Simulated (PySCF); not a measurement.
# Calculated NMR data

Theory: GFN2-xTB geometry, shieldings: GIAO PBE0/pcSseg-1, in PySCF 2.14.0 with density-fitted response routines (gas phase, relativity neglected, one computed conformer, one averaged value for each set of equivalent atoms).

Shifts are taken against calculated references (same method and geometry level): ¹H, ¹³C against TMS. Where no couplings were computed, multiplicities follow the n + 1 count of equivalent neighbours, and m marks all less simple cases (inequivalent or close neighbours, rings, F or P nearby). Acid and N–H amide carbonyl carbons lie up to 10 ppm further downfield in solution (hydrogen bonding). Shifts are as computed. Against solution values, carbons near 30 ppm lie about +3 ppm off and those near 130 ppm about +5 ppm. Of 1211 compounds with measured shifts, 218 miss one by over three times the rms of a fit or turn the order of signals round; such compounds aren't used in these exercises. OH and NH positions are gas-phase values without hydrogen bonding to other molecules.

**1.** `InChI=1S/C6H8O3/c1-2-5-4(3-9-5)6(7)8/h2,4-5H,1,3H2,(H,7,8)/t4-,5-/m0/s1`. ¹H NMR (500 MHz, computed): δ 6.16 (m, 1H), 6.11 (br s, 1H), 6.00 (m, 1H), 5.81 (m, 1H), 5.55 (m, 1H), 5.17 (m, 1H), 4.78 (m, 1H), 3.84 (m, 1H). ¹³C{¹H} NMR (computed): δ 175.1, 141.9, 124.9, 83.3, 70.0, 43.9.

**2.** `C1[Si@H](N)N[SiH2][SiH2]O1`, CH10N2OSi3. ¹H NMR (500 MHz, computed): δ 5.58 (m, 1H), 5.49 (m, 1H), 5.25 (m, 1H), 5.24 (m, 1H), 5.03 (m, 1H), 3.80 (m, 1H), 3.68 (m, 1H), 0.08 (br s, 2H), -0.43 (br s, 1H). ¹³C{¹H} NMR (computed): δ 58.9.

**3.** `CC1=C[C@@H](OC=O)OC1`, C6H8O3. ¹H NMR (500 MHz, computed): δ 8.14 (s, 1H), 7.72 (m, 1H), 5.65 (d, 1H), 4.95 (m, 1H), 4.67 (m, 1H), 2.02 (s, 3H). ¹³C{¹H} NMR (computed): δ 164.3 (CH), 153.4 (C), 128.3 (CH), 104.3 (CH), 82.6 (CH2), 15.1 (CH3).

Time and hardware: 3 timed runs behind this (PBE0/pcSseg-1 NMR shielding; inputs of 17 atoms) took 27 to 93 s of wall time each, on one thread of Arm Neoverse N1 or Intel Xeon at 2.5 GHz (where recorded). Some hosts were shared with other jobs.
